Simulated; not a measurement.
Reactions of CH₇ClOSi₂, SMILES `O[SiH]([SiH3])CCl`.

Isolated molecules relaxed with PBE0-D4/def2-TZVP; ΔE leaves out vibrations. CBS: MP2 limit from def2 TZ/QZ plus the TZ coupled-cluster correction, frozen cores. This one scheme is used for every species, atoms too. Functionals use def2-TZVPP. Open shells (•) are unrestricted, without spin–orbit coupling. Spin–orbit coupling would lower the free atoms: a little for C, Cl, O, Si. Elements past krypton have def2 core potentials. For Sb, Se outer-core shells are correlated without core-valence functions, so the limit isn't a true one: a few kJ/mol of doubt a bond, and 10 to 20 or more in all where bonds break to atoms. Scalar relativity is left out up to krypton. Each species was taken in one conformer, which may not be the lowest.

```csv
reaction,PBE-D4 (kJ/mol)
`O[SiH]([SiH3])CCl` + HCl → `O[SiH](Cl)CCl` + SiH₄,-103
`O[SiH]([SiH3])CCl` → C• + Cl• + 7 H• + O• + 2 Si•,4007
`O[SiH]([SiH3])CCl` + `NC(Cl)=[Se]` → `[SiH3]NC(Cl)=[Se]` + `O[SiH2]CCl`,-31
`O[SiH]([SiH3])CCl` + H₂S → `O[SiH](S)CCl` + SiH₄,-66
`O[SiH]([SiH3])CCl` → `[CH2]` (triplet) + `O[SiH]([SiH3])Cl`,312
`O[SiH]([SiH3])CCl` + H–F → `O[SiH](F)[SiH3]` + `CCl`,-139
`O[SiH]([SiH3])CCl` + `C[SiH](N)S` → `C[SiH](S)N[SiH3]` + `O[SiH2]CCl`,-42
`O[SiH]([SiH3])CCl` → `[SiH3]CO[SiH2]Cl`,-53
`O[SiH]([SiH3])CCl` + `[NH2][SbH2]` → `[SiH3][NH][SbH2]` + `O[SiH2]CCl`,-39
`O[SiH]([SiH3])CCl` + H₂O → `OC[SiH](O)[SiH3]` + HCl,40
```

Task: Give the CCSD(T)/CBS values in the same order. (Estimate.)

Result: The calculation gave: -117, 3998, -54, -76, 301, -146, -63, -68, -63, 50 kJ/mol.

Largest T1 diagnostic: 0.016, for `NC(Cl)=[Se]`.

Wall-clock times of runs on species here (2 to 14 atoms): PBE-D4/def2-TZVPP single point (21 runs), 0.2 to 4.1 s each on 2 to 4 threads, plus one NVIDIA H100 GPU for one of the runs; CCSD(T)/def2-TZVPP single point (21 runs), 0.25 s to 5.1 min each on 2 to 4 threads, plus one NVIDIA H100 GPU for one of the runs. They ran on various AMD EPYC, Arm Neoverse and Intel Xeon processors (where recorded). Some hosts and some GPUs were shared, and the program was a development build.
